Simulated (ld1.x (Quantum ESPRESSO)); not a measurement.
Pseudopotential generation for Hg: PAW, PBEsol, scalar-relativistic.

Hg (Z = 80), PAW, made with ld1.x (Quantum ESPRESSO) 7.5 (PBEsol, scalar-relativistic). Core [Xe] 4f14, reference 5d9 6s0 6p0 (charge +3). Waves: 6s (bound, empty): rcut 1.80, rcutus 2.25 bohr; 6s channel at 0.9 Ry: rcut 1.80, rcutus 2.25 bohr; 6p (bound, empty): rcut 1.65, rcutus 2.30 bohr; 6p channel at 2.2 Ry: rcut 1.65, rcutus 2.30 bohr; 5d (bound): rcut 1.30, rcutus 1.70 bohr; 5d channel at -1.45 Ry: rcut 1.30, rcutus 1.70 bohr. Local part: all-electron potential smoothed inside 1.30 bohr (lloc = -1). Core correction: Bessel-smoothed model core inside 0.95 bohr. Augmentation charge: PSQ, inside the norm-conserving radii.

All-electron outer shells of the reference configuration (PBEsol, scalar-relativistic, ld1.x):

```json
{"shell": "5p", "level (eV)": "-100.57", "outermost node (bohr)": "0.51", "outermost maximum (bohr)": "0.92"}
{"shell": "5d", "level (eV)": "-42.51", "outermost node (bohr)": "0.55", "outermost maximum (bohr)": "1.15"}
{"shell": "6s", "level (eV)": "-34.13", "outermost node (bohr)": "1.07", "outermost maximum (bohr)": "2.00"}
{"shell": "6p", "level (eV)": "-23.95", "outermost node (bohr)": "1.24", "outermost maximum (bohr)": "2.44"}
```

Q: Is a potential produced?

A: No. ld1.x (Quantum ESPRESSO) 7.5 stopped with "new_paw_hamiltonian: negative rho": the spherical valence density built from the smooth waves and the augmentation charge turned negative at some radius.

Cost: the calculation behind this lasted 0.21 s of wall time on one thread (processor not recorded).
